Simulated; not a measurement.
Reactions of C₄H₁₁BO₂ (`COB(O)C(C)C`).

Computed with an electronic-structure code on PBE0-D4/def2-TZVP structures; ΔE is electronic, products minus reactants. CBS: MP2 limit from def2 TZ/QZ plus the TZ coupled-cluster correction, frozen cores. This one scheme is used for every species. Double bonds are as drawn, so ΔE can hold a change between cis and trans. Functionals use def2-TZVPP. def2 core potentials past Kr. For Hf, In, Mo outer-core shells are correlated without core-valence functions, which leaves a few kJ/mol of doubt a bond. Each species was taken in one conformer, which may not be the lowest.

```tsv
reaction	ωB97X-V (kJ/mol)	r2SCAN-D4 (kJ/mol)	PBE-D4 (kJ/mol)	CCSD(T)/CBS(def2) (kJ/mol)
`COB(O)C(C)C` + `[OH][Mo]([OH])([F])([F])([F])[F]` → `C[O][Mo]([OH])([F])([F])([F])[F]` + `CC(C)B(O)O`	-39	-43	-43	-46
`COB(O)C(C)C` + `[NH2][Hf]([Cl])([Cl])[Cl]` → `CC(C)[NH][Hf]([Cl])([Cl])[Cl]` + `COBO`	40	43	40	39
`COB(O)C(C)C` + `[CH3][Al]([OH])[SiH3]` → `C[SiH2][Al]([CH3])[OH]` + `CCB(O)OC`	-38	-42	-40	-38
`COB(O)C(C)C` + `C/N=C\N` → `C/N=C/NC` + `CC(C)B(O)O`	-39	-41	-42	-41
`COB(O)C(C)C` + CH₃OH → `COB(O)OC` + propane	-133	-136	-125	-131
`COB(O)C(C)C` + `[NH2][InH][OH]` → `CC(C)[O][InH][NH2]` + `COBO`	58	59	59	61
`COB(O)C(C)C` + `O/C=C\Cl` → `CO/C=C/Cl` + `CCB(O)OC`	54	57	58	60
```

Largest T1 diagnostic: 0.025, for `[OH][Mo]([OH])([F])([F])([F])[F]`.

Wall-clock times of runs on species here: PBE0-D4/def2-TZVP vibrational analysis (15 runs), 29 s to 4.7 min each. They ran on 2 to 5 threads of various AMD EPYC, Arm Neoverse and Intel Xeon processors (where recorded), plus one NVIDIA H100 GPU for 4 of the runs. Some shared hosts and GPUs; development build.
